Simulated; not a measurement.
Values are calculated unless marked as measured or tabulated.
Species: Fm3+. Configuration: [Rn] 5f11. Code: a radial shooting solver on a logarithmic mesh with Libxc functionals. Model: scalar-relativistic Kohn-Sham, Wu-Cohen GGA, spin-unpolarised, spherical densities, point nucleus.

Unscreened Slater integrals over Kohn-Sham orbitals (eV).

\begin{tabular}{lr}
integral & value \\ \hline
F0(5f,5f) & 23.373 \\
F2(5f,5f) & 11.580 \\
F4(5f,5f) & 7.5588 \\
F6(5f,5f) & 5.5503 \\
F0(5f,6p) & 18.046 \\
F2(5f,6p) & 7.7957 \\
G2(5f,6p) & 4.9058 \\
G4(5f,6p) & 3.6485 \\
F0(5f,6s) & 21.062 \\
G3(5f,6s) & 6.4301 \\
F0(5f,5d) & 27.036 \\
F2(5f,5d) & 12.996 \\
F4(5f,5d) & 8.4409 \\
G1(5f,5d) & 15.639 \\
G3(5f,5d) & 9.6893 \\
G5(5f,5d) & 6.9271 \\
F0(6p,6p) & 15.819 \\
F2(6p,6p) & 8.6716 \\
F0(6p,6s) & 17.378 \\
G1(6p,6s) & 10.575 \\
F0(6p,5d) & 19.355 \\
F2(6p,5d) & 6.3027 \\
G1(6p,5d) & 1.7592 \\
G3(6p,5d) & 1.6944 \\
F0(6s,6s) & 19.781 \\
F0(6s,5d) & 23.298 \\
G2(6s,5d) & 4.0078 \\
F0(5d,5d) & 32.949 \\
F2(5d,5d) & 17.410 \\
F4(5d,5d) & 11.886 \\
\end{tabular}

Derived for the open shells (J is the average intra-shell exchange parameter used in DFT+U). 5f: F4/F2 = 0.653, F6/F2 = 0.479, J = (286 F2 + 195 F4 + 250 F6)/6435 = 0.9593 eV.

Run time: the run behind this needed 0.17 s of wall time on one thread (processor not recorded).
